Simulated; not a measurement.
Values are calculated unless marked as measured or tabulated.
Species: the chlorine ion Cl+. Configuration: [Ne] 3s1 3p(1/2: 2, 3/2: 3) (not the ground configuration). Level of theory: Dirac Kohn-Sham, BLYP, spin-unpolarised, spherical densities, finite nucleus; Fermi nuclear charge, rms radius 3.3654 fm (a radial shooting solver on a logarithmic mesh with Libxc functionals).

Normalised radial functions P(r) = r R(r) (large component), r in bohr:

```
   r/bohr * 2p1/2, o 2p3/2, + 3s1/2 (the largest magnitude, 1.51, reaches the edge; | marks zero, & curves that meet)
  0.01116                             & +
  0.01419                             |& +
  0.01804                             |& +
  0.02293                             |&  +
  0.02916                             | & +
  0.03706                             |  &+
  0.04712                             |   &
   0.0599                             |   + &
  0.07614                             |  +     &
   0.0968                             | +         &
   0.1231                             +               &
   0.1577                          +  |                   &
   0.2005                       +     |                       &
   0.2548                     +       |                         o*
    0.324                     +       |                          &
   0.4118                       +     |                        &
   0.5236                            +|                   &
   0.6656                             |    +        &
   0.8461                             |       &  +
    1.076                             |   &          +
    1.367                             |&              +
    1.752                             &            +
    2.228                             &        +
    2.832                             &   +
      3.6                             & +
    4.576                             &
    5.818                             &
```

2p1/2: eigenvalue -206.92 eV, 0 radial nodes, <r> = 0.405 bohr, 90 % of the charge inside 0.674 bohr. 2p3/2: eigenvalue -205.22 eV, 0 radial nodes, <r> = 0.408 bohr, 90 % of the charge inside 0.677 bohr. 3s1/2: eigenvalue -32.553 eV, 2 radial nodes at r = 0.121, 0.553 bohr, <r> = 1.48 bohr, 90 % of the charge inside 2.23 bohr.

Time and hardware: the run behind this took 0.1 s of wall time on one thread (processor not recorded).
